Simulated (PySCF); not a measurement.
C₄H₁₄Si₂, singlet, geometry from GFN2-xTB. Base run: PySCF with DF-R2SCAN/STO-3G.

Input for PySCF:
```python
from pyscf import gto, scf, dft

mol = gto.Mole()
mol.atom = '''
    Si    1.73098626    0.43508742    0.47141275
    C     3.42685592   -0.24638634   -0.04947819
    C     0.35812440   -0.61632826   -0.31573458
    Si   -1.42200002   -0.19145682    0.21115983
    C    -2.64588096   -1.30749923   -0.73065957
    C    -1.80158422    1.62866375   -0.18061557
    H     1.62229250    0.39394392    1.93597226
    H     1.62324662    1.83074014    0.02304580
    H     3.55842474   -1.27453579    0.27573289
    H     4.23344828    0.33832416    0.38217517
    H     3.55059155   -0.22654884   -1.12863864
    H     0.54405951   -1.66565098   -0.08469057
    H     0.43518299   -0.53487422   -1.40092640
    H    -1.57923708   -0.42401474    1.65896192
    H    -3.67162603   -1.09829747   -0.44268180
    H    -2.45837408   -2.35783961   -0.52923487
    H    -2.57304527   -1.16303078   -1.80507439
    H    -1.15419663    2.28899807    0.38721269
    H    -2.82857619    1.88137696    0.06471273
    H    -1.65308913    1.84988138   -1.23365537
'''
mol.basis = 'sto-3g'
mol.verbose = 4
mol.max_memory = 1800
mol.build()

mf = dft.RKS(mol)
mf.xc = 'r2scan'
mf = mf.density_fit(auxbasis='def2-universal-jkfit')
mf.kernel()
```

The job was repeated with other settings on one machine. Differences are taken from the largest basis of the Pople family in the series, which isn't the basis-set limit (6-311+G(2d,p): -7.035 eV). The cheapest run took roughly 6 core-seconds.

| setting | basis functions | cost, times the cheapest (rough) | difference in HOMO energy (eV) |
|---|---|---|---|
| STO-3G | 52 | 1 | 1.863 |
| 6-31G | 90 | 2 | 0.107 |
| 6-31G* | 120 | 3 | 0.209 |
| 6-31G** | 162 | 3 | 0.186 |
| 6-311G** | 208 | 4 | -0.001 |
| 6-311+G(2d,p) | 262 | 7 | reference |

Times come from a shared machine, hold the start-up and are rough.
